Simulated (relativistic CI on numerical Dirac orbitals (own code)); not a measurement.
## Forbidden lines of Cm54+

Method of calculation: Dirac-Coulomb-Breit CI, KLI orbitals optimised for each configuration, QED by a radiative potential, unscaled Slater integrals (own radial code, finite nucleus).

Configuration list (outside the closed core [Ar] 3d10): 4s2 4p6 4d6, 4s2 4p6 4d5 4f, 4s2 4p5 4d7, 4s2 4p4 4d8, 4s 4p6 4d7, 4s 4p6 4d6 4f, 4p6 4d8, 4s 4p5 4d8, 4s2 4p6 4d5 5s, 4s2 4p6 4d5 5d, 4s2 4p4 4d7 5s, 4s2 4p6 4d4 5s2, 4s 4p6 4d6 5s, 4s2 4p6 4d5 6s, 4p6 4d7 5s, 4s 4p6 4d5 5s2. Levels of other configurations are missing.

```tsv
λ vac (Å)	Lower	Upper	Type	A (s⁻¹)	log gf
144.80	4s2 4p6 4d6 3F_4 [1]	4s2 4p6 4d6 3F_3 [15]	M1	3.29e+05	-5.14
152.29	4s2 4p6 4d6 3P_2 [2]	4s2 4p6 4d6 3F_3 [15]	M1	4.46e+05	-4.96
160.11	4s2 4p6 4d6 5D_1 [6]	4s2 4p6 4d6 3D_1 [23]	M1	1.72e+06	-4.70
161.73	4s2 4p6 4d6 3F_4 [1]	4s2 4p6 4d6 3D_3 [10]	M1	9.02e+05	-4.61
162.42	4s2 4p6 4d6 3G_5 [7]	4s2 4p6 4d6 1G_4 [24]	M1	1.91e+06	-4.17
166.31	4s2 4p6 4d6 5D_3 [4]	4s2 4p6 4d6 5D_3 [19]	M1	2.38e+06	-4.16
167.82	4s2 4p6 4d6 5D_4 [5]	4s2 4p6 4d6 5D_3 [19]	M1	1.95e+06	-4.24
168.98	4s2 4p6 4d6 3F_2 [9]	4s2 4p6 4d6 3F_2 [25]	M1	1.59e+06	-4.47
170.22	4s2 4p6 4d6 3G_5 [7]	4s2 4p6 4d6 1I_6 [21]	M1	6.11e+05	-4.46
170.84	4s2 4p6 4d6 5D_4 [5]	4s2 4p6 4d6 3H_4 [18]	M1	4.76e+06	-3.73
171.13	4s2 4p6 4d6 3P_2 [2]	4s2 4p6 4d6 3D_3 [10]	M1	3.62e+05	-4.95
171.39	4s2 4p6 4d6 3H_6 [8]	4s2 4p6 4d6 1I_6 [21]	M1	1.42e+06	-4.09
171.87	4s2 4p6 4d6 3F_4 [1]	4s2 4p6 4d6 3G_5 [7]	M1	7.39e+05	-4.44
174.08	4s2 4p6 4d6 3P_2 [2]	4s2 4p6 4d6 3F_2 [9]	M1	2.15e+06	-4.31
175.63	4s2 4p6 4d6 3F_2 [9]	4s2 4p6 4d6 3F_3 [22]	M1	1.04e+06	-4.47
176.14	4s2 4p6 4d6 3G_5 [7]	4s2 4p6 4d6 3H_5 [20]	M1	9.53e+05	-4.31
177.39	4s2 4p6 4d6 3H_6 [8]	4s2 4p6 4d6 3H_5 [20]	M1	1.87e+06	-4.01
178.74	4s2 4p6 4d6 3D_3 [10]	4s2 4p6 4d6 3F_3 [22]	M1	1.58e+06	-4.28
178.74	4s2 4p6 4d6 3P_0 [3]	4s2 4p6 4d6 3P_1 [12]	M1	1.51e+06	-4.66
178.97	4s2 4p6 4d6 5D_3 [4]	4s2 4p6 4d6 5D_2 [16]	M1	5.65e+06	-3.87
182.20	4s2 4p6 4d6 5D_1 [6]	4s2 4p6 4d6 5D_0 [17]	M1	8.39e+06	-4.38
184.03	4s2 4p6 4d6 3G_5 [7]	4s2 4p6 4d6 3H_4 [18]	M1	8.57e+05	-4.41
185.22	4s2 4p6 4d6 3F_4 [1]	4s2 4p6 4d6 5D_4 [5]	M1	3.35e+06	-3.81
185.87	4s2 4p6 4d6 5D_1 [6]	4s2 4p6 4d6 5D_2 [16]	M1	1.83e+06	-4.33
187.09	4s2 4p6 4d6 3F_4 [1]	4s2 4p6 4d6 5D_3 [4]	M1	2.82e+06	-3.98
189.62	4s2 4p6 4d6 3F_2 [9]	4s2 4p6 4d6 5D_3 [19]	M1	8.19e+05	-4.51
191.83	4s2 4p6 4d6 3P_2 [2]	4s2 4p6 4d6 5D_1 [6]	M1	3.81e+06	-4.20
199.78	4s2 4p6 4d6 3P_2 [2]	4s2 4p6 4d6 5D_3 [4]	M1	1.01e+06	-4.37
203.08	4s2 4p6 4d6 1G_4 [13]	4s2 4p6 4d6 3F_3 [22]	M1	8.68e+05	-4.43
215.40	4s2 4p6 4d6 1G_4 [13]	4s2 4p6 4d6 3H_5 [20]	M1	5.12e+05	-4.41
```

Terms are leading LS components. Brackets give the number of a level in order of energy, since labels repeat. The list gives strong lines, with weight on those to low levels, among the lowest 200 of 2774 levels, so that lines to higher ones, which can be the strongest, are missing. Levels whose partners in the same complex of configurations lie outside the list can be far off, and so can their lines. Rates are taken at the computed energies, electric ones in the length gauge.

At this charge energies of transitions that change n are usually good to better than 1 %, and those within a shell (Δn = 0) to a few per cent.

LS names give the leading component of a level, which can be under half, so a name can repeat, a term be missing and a line seem to break the LS rules.

The calculation behind this took 2.9 s of wall time on one thread (processor not recorded).
